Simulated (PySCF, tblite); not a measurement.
Isomers of C8H14NP, one GFN2-xTB conformer each. Single-point energies are computed at PBE0/pcSseg-1 (PySCF, gas phase, no added dispersion term), electronic only.

Task: Rank them by PBE0/pcSseg-1 energy, lowest first (kcal/mol).
A. `[CH3:1][CH2:2][P:3]([CH2:4][CH3:5])[n:6]1[cH:7][cH:8][cH:9][cH:10]1` with C1–C2–P3–C4 -172°, C2–P3–C4–C5 171°, C2–P3–N6–C7 -50°
B. `CC1=CP=CN1C(C)(C)C`
C. `[CH3:1]/[C:2](=[P:3]\[CH2:4][CH2:5][C:6]#[N:7])[CH:8]([CH3:9])[CH3:10]` with C2–P3–C4–C5 180°, P3–C4–C5–C6 -179°, C1–C2–C8–C9 61°
D. `Cc1pccn1C(C)(C)C`
E. `[N:1]#[C:2][CH2:3][P:4]1[CH2:5][CH2:6][CH2:7][CH2:8][CH2:9][CH2:10]1` with C2–C3–P4–C5 -65°, C3–P4–C5–C6 -174°, P4–C5–C6–C7 60°, C5–C6–C7–C8 -71°, C6–C7–C8–C9 101°
F. `[CH:1]#[C:2][CH2:3][P:4]([CH2:5][CH:6]=[CH2:7])[N:8]([CH3:9])[CH3:10]` with C2–C3–P4–C5 170°, C3–P4–C5–C6 -64°, P4–C5–C6–C7 116°, C3–P4–N8–C9 67°
G. `[CH3:1][CH2:2][n:3]1[cH:4][p:5][c:6]([CH:7]([CH3:8])[CH3:9])[cH:10]1` with C1–C2–N3–C4 86°, P5–C6–C7–C8 62°
H. `[CH3:1]/[C:2](=[P:3]\[CH2:4][C:5]#[N:6])[C:7]([CH3:8])([CH3:9])[CH3:10]` with C2–P3–C4–C5 -70°

Result: G (0.0), A (1.2), B (4.2), D (4.7), E (8.7), C (27.0), H (27.8), F (76.5).

As drawn, the lowest has an aromatic ring, which the highest lacks; the highest has a C≡C bond and a C=C bond outside aromatic rings, which the lowest lacks. Neighbours under 2.5 kcal/mol apart (CCn1cpc(C(C)C)c1 and CCP(CC)n1cccc1; Cc1cpcn1C(C)(C)C and Cc1pccn1C(C)(C)C; C/C(=P\CCC#N)C(C)C and C/C(=P\CC#N)C(C)(C)C) can change places with a better method, another conformer or zero-point energy. GFN2-xTB itself gives, in the same order: 0.0, 0.0, 3.6, 4.6, 25.1, 47.9, 44.4, 68.7. GFN2-xTB puts CCP(CC)n1cccc1 lowest instead; measured from each level's own lowest isomer, the values differ by up to 20.9 kcal/mol (C/C(=P\CCC#N)C(C)C: 47.9 against 27.0).

Task: Which frontier levels, dipoles and rotational constants go with these structures?

Result: 
```
              SMILES  HOMO (eV, PBE0/pcSseg-1)  LUMO (eV)  dipole (D)       A, B, C (MHz)
    CCn1cpc(C(C)C)c1                     -6.17      -0.06        3.81  2258, 660.5, 602.1
      CCP(CC)n1cccc1                     -6.20       0.60        1.90   1364, 1029, 717.0
    Cc1cpcn1C(C)(C)C                     -5.93       0.14        4.42  1807, 938.3, 719.3
    Cc1pccn1C(C)(C)C                     -5.87       0.09        4.30  1934, 925.2, 730.1
       N#CCP1CCCCCC1                     -7.05       0.38        4.79  2228, 727.3, 594.8
  C/C(=P\CCC#N)C(C)C                     -6.96      -1.53        4.39  3140, 418.1, 403.7
C/C(=P\CC#N)C(C)(C)C                     -7.13      -1.60        3.95  2010, 691.8, 632.1
    C#CCP(CC=C)N(C)C                     -5.80       0.02        1.27  1236, 937.9, 581.1
```

Task: What happens when harmonic zero-point energies from GFN2-xTB frequencies are added?

Result: 
| SMILES | ZPE (kcal/mol) | electronic (kcal/mol) | with ZPE (kcal/mol) |
| --- | --- | --- | --- |
| CCn1cpc(C(C)C)c1 | 128.1 | 0.0 | 0.6 |
| CCP(CC)n1cccc1 | 126.4 | 1.2 | 0.0 |
| Cc1cpcn1C(C)(C)C | 128.4 | 4.2 | 5.0 |
| Cc1pccn1C(C)(C)C | 128.3 | 4.7 | 5.5 |
| N#CCP1CCCCCC1 | 127.9 | 8.7 | 9.0 |
| C/C(=P\CCC#N)C(C)C | 125.9 | 27.0 | 25.3 |
| C/C(=P\CC#N)C(C)(C)C | 125.8 | 27.8 | 26.0 |
| C#CCP(CC=C)N(C)C | 123.1 | 76.5 | 72.0 |

The zero-point energies span 5.3 kcal/mol. CCP(CC)n1cccc1 becomes the lowest.

Wall times with 24 atoms in the input, where recorded: PBE0/pcSseg-1 NMR shielding in PySCF (8 runs), 48 s to 3.7 min each. They ran on one thread of Arm Neoverse V1 or Arm Neoverse V2 (where recorded). Each time covers all that its run computed. Some hosts were shared, so the times are rough.
